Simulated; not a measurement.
Values are calculated unless marked as measured or tabulated.
No, configuration [Hg] 5f14 6p5 7s2 6f1 (not the ground configuration). Level of theory: Dirac Kohn-Sham, PW91, spin-unpolarised, spherical densities, finite nucleus; open shells fill j = l - 1/2 first; Fermi nuclear charge, rms radius 5.9 fm (estimated from 0.836 A^(1/3) + 0.57 fm) (a radial shooting solver on a logarithmic mesh with Libxc functionals).

X-ray form factor f0, the Fourier transform of the density (f0(0) = 102):

sin(theta)/lambda (1/angstrom)  f0 (electrons)
0.05                                    99.689
0.1                                     96.474
0.15                                    92.169
0.2                                     87.483
0.25                                    82.713
0.3                                     78.017
0.4                                     69.308
0.5                                     61.917
0.6                                     55.851
0.8                                     46.709
1                                       40.126
1.25                                    33.900
1.5                                     28.880
2                                       21.146

Time and hardware: the calculation behind this took 0.27 s on one thread of Arm Neoverse V2. The host was shared with other jobs, which can slow a run.
